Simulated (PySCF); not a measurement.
C2H6AlF, SMILES C[CH2][AlH][F]. Atoms are numbered in the order given.

```xyz
10

Al    -0.4370     0.6833     0.0000
H     -2.0321     0.7688     0.0000
F      0.3668     2.1649     0.0000
C      0.6372    -0.9597     0.0000
C     -0.1556    -2.2769     0.0000
H      1.3203    -0.9080    -0.8789
H      1.3203    -0.9080     0.8789
H     -0.8135    -2.3664     0.8898
H     -0.8135    -2.3664    -0.8898
H      0.5089    -3.1667     0.0000
```

The structure is a stationary point at PBE-D3(BJ)/def2-SVP. One conformer was computed; it need not be the lowest.

These are PySCF with CAM-B3LYP/def2-TZVP values and carry that method's errors.

Atomic charges (e):

```
atom    IAO  meta-Löwdin  Löwdin
----  -----  -----------  ------
Al1    1.14         0.96       …
H2    -0.22        -0.16       …
F3    -0.58        -0.54   -0.06
C4    -0.63        -0.50   -0.44
C5    -0.39        -0.31       …
H6     0.14         0.12    0.15
H7     0.14         0.12    0.15
H8     0.13         0.10    0.12
H9     0.13         0.10    0.12
H10    0.13         0.11    0.12
```

What belongs in the gaps? (The exact figures need the calculation; the answer reports its results.)


- Al1, Löwdin: 0.28
- H2, Löwdin: -0.11
- C5, Löwdin: -0.34
